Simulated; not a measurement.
Reactions of C2H7ClO2Si2, SMILES `C=C[SiH](O)[SiH](O)Cl`.

Program: an electronic-structure code. Geometries: PBE0-D4/def2-TZVP. ΔE: electronic, gas phase. CBS: MP2 limit from def2 TZ/QZ plus the TZ coupled-cluster correction, frozen cores. This one scheme is used for every species. Functionals use def2-TZVPP. B3LYP here is the variant with VWN-RPA as its local correlation; programs differ in this. For Ge outer-core shells are correlated without core-valence functions, which leaves a few kJ/mol of doubt a bond. Scalar relativity is left out up to krypton. Each species was taken in one conformer, which may not be the lowest.

| reaction | ωB97M-V (kJ/mol) | B3LYP-D4 (kJ/mol) |
| --- | --- | --- |
| `C=C[Si@H](O)[Si@@H](O)Cl` + H₂ → `O[SiH2][SiH](O)Cl` + ethylene | -13 | -12 |
| `C=C[Si@H](O)[Si@@H](O)Cl` + acetaldehyde → `O=CC[SiH](O)Cl` + `C=C[SiH2]O` | -24 | -13 |
| `C=C[Si@H](O)[Si@@H](O)Cl` + `[OH][GeH2][C]1=CN1` → `O[SiH](Cl)C1=CN1` + `C=C[SiH](O)[GeH2][OH]` | -48 | -46 |
| `C=C[Si@H](O)[Si@@H](O)Cl` → `C=C[SiH](O)Cl` + `O[SiH]` | 157 | 166 |
| `C=C[Si@H](O)[Si@@H](O)Cl` + `N[SiH](O)O` → `O[SiH](O)N[SiH](O)Cl` + `C=C[SiH2]O` | -104 | -96 |
| `C=C[Si@H](O)[Si@@H](O)Cl` + H₂O → `C=C[SiH](O)[SiH](O)O` + HCl | 2 | 1 |
| `C=C[Si@H](O)[Si@@H](O)Cl` → `C=C[SiH2]O` + `O[Si]Cl` | 108 | 116 |
| `C=C[Si@H](O)[Si@@H](O)Cl` + `[OH][GeH3]` → `O[SiH](Cl)[O][GeH3]` + `C=C[SiH2]O` | -153 | -145 |
| `C=C[Si@H](O)[Si@@H](O)Cl` + `BN[SiH3]` → `BN([SiH3])C=C` + `O[SiH2][SiH](O)Cl` | 50 | 47 |
| `C=C[Si@H](O)[Si@@H](O)Cl` + `O[SiH](O)S` → `O[SiH](O)S[SiH](O)Cl` + `C=C[SiH2]O` | -92 | -84 |

Q: Give the CCSD(T)/CBS values in the same order. (An estimate is asked.)

A: Computed: -11, -20, -44, 168, -99, 4, 123, -150, 50, -89 kJ/mol.

Largest T1 diagnostic: 0.016, for `O[SiH]`.

Wall times of runs on species here (2 to 15 atoms): PBE0-D4/def2-TZVPP single point (24 runs), 0.05 to 13 s each on 2 to 4 threads, plus one NVIDIA H100 GPU for 6 of the runs; PBE0-D4/def2-TZVP relaxation (24 runs), 0.15 s to 3.8 min each on 2 to 4 threads, plus one NVIDIA H100 GPU for 6 of the runs. They ran on various AMD EPYC, Arm Neoverse and Intel Xeon processors (where recorded). Some hosts and some GPUs were shared, and the program was a development build.
